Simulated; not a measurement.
Two structures of C3H9Al, closed shell, reached by relaxing down either side of one saddle point (PBE0-D4/def2-TZVP). Energies are electronic, without zero-point energy. Program: an electronic-structure code. Basis: def2-TZVPP and def2-QZVPP. Cores are frozen in the correlated methods. Extrapolation: Hartree–Fock as exp(−7.88 √X), correlation as X^−2.97. First:

```json
{"atom": "Al1", "x (Å)": "-0.7691", "y (Å)": "-0.7433", "z (Å)": "0.3399"}
{"atom": "C2", "x (Å)": "1.0215", "y (Å)": "-1.3986", "z (Å)": "0.8164"}
{"atom": "H3", "x (Å)": "-1.5093", "y (Å)": "-1.3511", "z (Å)": "-0.9404"}
{"atom": "H4", "x (Å)": "-1.6988", "y (Å)": "-0.0944", "z (Å)": "1.4664"}
{"atom": "C5", "x (Å)": "-0.1880", "y (Å)": "1.0569", "z (Å)": "-1.3298"}
{"atom": "C6", "x (Å)": "-0.2210", "y (Å)": "1.6712", "z (Å)": "-0.1422"}
{"atom": "H7", "x (Å)": "0.9417", "y (Å)": "-2.3897", "z (Å)": "1.2775"}
{"atom": "H8", "x (Å)": "1.5308", "y (Å)": "-0.7572", "z (Å)": "1.5419"}
{"atom": "H9", "x (Å)": "1.6774", "y (Å)": "-1.5127", "z (Å)": "-0.0523"}
{"atom": "H10", "x (Å)": "0.7007", "y (Å)": "0.5399", "z (Å)": "-1.6771"}
{"atom": "H11", "x (Å)": "-1.0324", "y (Å)": "1.0841", "z (Å)": "-2.0076"}
{"atom": "H12", "x (Å)": "0.6403", "y (Å)": "1.6749", "z (Å)": "0.5180"}
{"atom": "H13", "x (Å)": "-1.0939", "y (Å)": "2.2201", "z (Å)": "0.1892"}
```

Second:

```xyz
13
angstrom
Al -1.6382 -0.9987 -0.6345
C 1.2734 -0.1946 0.9177
H -2.1596 -1.8751 -1.8562
H -2.2251 -1.2752 0.8202
C -0.3453 0.4474 -0.9181
C 0.4076 0.9067 0.3295
H 0.6650 -1.0529 1.2275
H 1.8239 0.1443 1.7984
H 2.0029 -0.5534 0.1856
H 0.3640 0.1451 -1.6998
H -0.9036 1.2861 -1.3602
H 1.0388 1.7734 0.0997
H -0.3040 1.2470 1.0901
```

Problem. Which bonds change from the first to the second?

Solution. CH₅Al ([CH3][AlH2]) + C₂H₄ (C=C) → C₃H₉Al ([CH3][CH2][CH2][AlH2]); bonds formed: Al1–C5, C2–C6; bonds broken: Al1–C2.

Problem. Give the saddle point's structure and its height above each. (Judge from chemistry; the value comes from the calculation.)

Solution. By the calculation: 1.172 eV above the first and 1.669 eV above the second (CCSD(T) at an estimated basis limit (MP2 extrapolated from triple and quadruple zeta, plus CCSD(T) − MP2 in triple zeta)).
```
13
angstrom
Al -0.9083 -0.8197 -0.3037
C 0.8435 -0.7542 0.9553
H -0.4786 -1.9712 -1.3075
H -2.1480 -0.8773 0.6873
C -0.6352 1.0427 -1.0784
C 0.3697 1.0293 -0.0675
H 0.3411 -1.6180 1.4157
H 1.1647 -0.1327 1.7851
H 1.7030 -1.1212 0.3990
H -0.3100 0.9932 -2.1114
H -1.5195 1.6398 -0.8849
H 1.4157 1.0383 -0.3475
H 0.1616 1.5509 0.8583
```

The T1 diagnostic stays at or below 0.015.

Labels in which every atom is bracketed show which atoms are joined, not bond orders.

For scale, one of the runs: CCSD(T)/def2-TZVPP, 261 basis functions, launched by `dft run in.yaml --threads 4 --pin off --events-out ev --progress --plain --max-ram 9574MiB`. The run took 120 s on 4 CPU threads of an Arm Neoverse V2 (shared host), with 6.1 GiB of host memory at its peak.
